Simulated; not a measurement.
Species: O3+. Configuration: [He] 2s1.75 2p1 3d0.25 (fractional occupations, a model configuration).

Method: scalar-relativistic Kohn-Sham, Wu-Cohen GGA, spin-polarised, spherical densities, point nucleus; open shells are filled with parallel spins first; computed with a radial shooting solver on a logarithmic mesh with Libxc functionals.

Energy parts (Ry):
part                      energy
total                 -141.07287
kinetic                141.06204
electron-nucleus      -311.28264
Hartree                 42.07311
exchange-correlation   -12.92537

Orbitals (lengths in bohr, moments of r in powers of bohr; <r^-3> diverges for s and p1/2):
orbital,occ.,eigenvalue (Ry),<r^2>,<r^-3>
1s up,1,-43.44726,0.05369,-
1s down,1,-43.33276,0.05338,-
2s up,1,-6.14643,1.094,-
2s down,0.75,-5.83769,1.125,-
2p up,1,-5.10426,0.9909,8.803
2p down,0,-4.78158,1.032,8.592
3s up,0,-1.91931,7.925,-
3p up,0,-1.66135,8.694,1.621
3d up,0.25,-1.39724,7.874,0.1980

The highest occupied level is 3d up at -19.010 eV. The configuration is held as typed, so some empty levels lie below it. Spin moment in Bohr magnetons: 1.5. The density falls to 0.001 e/bohr^3 at r = 2.77 bohr. Summed over all electrons, <r^2> = 5.004 bohr^2, which gives a Langevin (diamagnetic) susceptibility term of -3.96 x 10^-6 cm^3/mol.

Timing: the run behind this took 0.09 s (wall time) on one thread (processor not recorded).
